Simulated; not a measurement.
Which is lower?

The two ends of one reaction step of CH$_{5}$GaOS, singlet (PBE0-D4/def2-TZVP).

A:

```xyz
9
angstrom
Ga -0.6022 -0.6632 0.0622
O -0.3422 0.9808 -1.4358
S -2.0647 -1.5791 -1.0398
H -1.0194 0.5162 -1.9672
C 0.7059 -0.1579 1.4001
H 0.4440 1.0724 -1.9849
H 1.7123 -0.2216 0.9823
H 0.5241 0.8699 1.7176
H 0.6421 -0.8175 2.2655
```

B:

```
9
angstrom
Ga -0.2782 -0.0648 -0.3312
O 0.1019 1.0545 -1.6777
S -2.0028 -1.3353 -0.8177
H -2.1496 -0.7662 -2.0267
C 0.7219 -0.1261 1.3470
H 0.8500 1.6312 -1.5111
H 1.7874 -0.2569 1.1484
H 0.5921 0.8107 1.8931
H 0.3772 -0.9470 1.9759
```

Basis: def2-TZVPP; cores frozen in the correlated methods. Filled d shells of the heavier atoms are correlated. The def2 sets are not built for correlating such inner shells, so the correlated values are less sure here. B3LYP uses VWN-RPA correlation.

Problem. Which structure is lower at CCSD(T), and by how much? (To be estimated.)

Solution. Computed: B, by 18.78 kcal/mol (electronic energy, against the other). By their contacts, A is CH₅GaOS ([CH3][Ga]([OH2])[S]) and B is CH₅GaOS ([CH3][Ga]([OH])[SH]).

All methods give the same order:

```
      method  E(B) − E(A) (kcal/mol)
       SPW92                  -14.37
      PBE-D4                  -15.05
     BLYP-D4                  -15.62
   r2SCAN-D4                  -17.20
      B97M-V                  -16.57
     PBE0-D4                  -16.84
    B3LYP-D4                  -17.08
  r2SCAN0-D4                  -17.95
    BHLYP-D4                  -19.16
CAM-B3LYP-D4                  -19.13
     wB97X-V                  -20.11
     wB97M-V                  -17.70
      B2PLYP                  -17.72
    PBE-QIDH                  -18.51
  RPA on PBE                  -19.26
          HF                  -21.83
         MP2                  -18.37
        CCSD                  -19.95
     CCSD(T)                  -18.78
```

T1 diagnostic: at most 0.015.

Labels in which every atom is bracketed show which atoms are joined, not bond orders.

For scale, one of the runs: CCSD(T)/def2-TZVPP, 222 basis functions, launched by `dft run in.yaml --threads 4 --pin off --events-out ev --progress --plain --max-ram 9574MiB`. Hardware: 4 CPU threads of an AMD EPYC, shared host. Wall time 3.4 min; peak host memory 3.4 GiB.
